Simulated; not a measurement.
`BCCI` + `FC[SiH3]` → `FC[SiH2]CI` + `BC`  (formal exchange of groups at a C–C bond)

Gas-phase electronic energies from the program, PBE0-D4/def2-TZVP geometries. CCSD(T)/CBS is the MP2 limit (def2-TZVPP, def2-QZVPP) plus CCSD(T) − MP2 in def2-TZVPP, frozen cores. This one scheme is used for every species. Functionals use def2-TZVPP. Elements past krypton have def2 core potentials. For I outer-core shells are correlated without core-valence functions, which leaves a few kJ/mol of doubt a bond. One conformer a species, not always the lowest.

| species | PBE0 energy (Eh) |
| --- | --- |
| `BCCI` | -402.26882 |
| `FC[SiH3]` | -430.22520 |
| `FC[SiH2]CI` | -766.64197 |
| `BC` | -65.86804 |

Question: Work out ΔE.

Answer: ΔE = (-766.64197) + (-65.86804) − (-402.26882) − (-430.22520) = -0.01599 Eh = -10.0 kcal/mol. CCSD(T)/CBS gives -11.0 kcal/mol.

Largest T1 diagnostic among the species: 0.011.

The D4 term adds −1.2 kcal/mol with B3LYP and −0.7 kcal/mol with PBE0; it sums over pairs of atoms, weighted by their polarisabilities, and B3LYP, whose exchange is more repulsive, gets the larger term. In def2-TZVPP, CCSD(T) changes the Hartree–Fock value by −1.7 kcal/mol (the triples alone add −0.2 kcal/mol) and MP2 changes it by −2.2 kcal/mol.

B3LYP here is the variant with VWN-RPA as its local correlation; programs differ in this.

Wall-clock times of runs on species here (7 to 11 atoms): PBE0-D4/def2-TZVPP single point (4 runs), 1.3 to 5.5 s each on 2 to 4 threads; PBE0-D4/def2-TZVP vibrational analysis (2 runs), 38 to 55 s each on 2 threads. They ran on various AMD EPYC and Arm Neoverse processors (where recorded). Some hosts were shared, so the times are rough. The program was a development build.
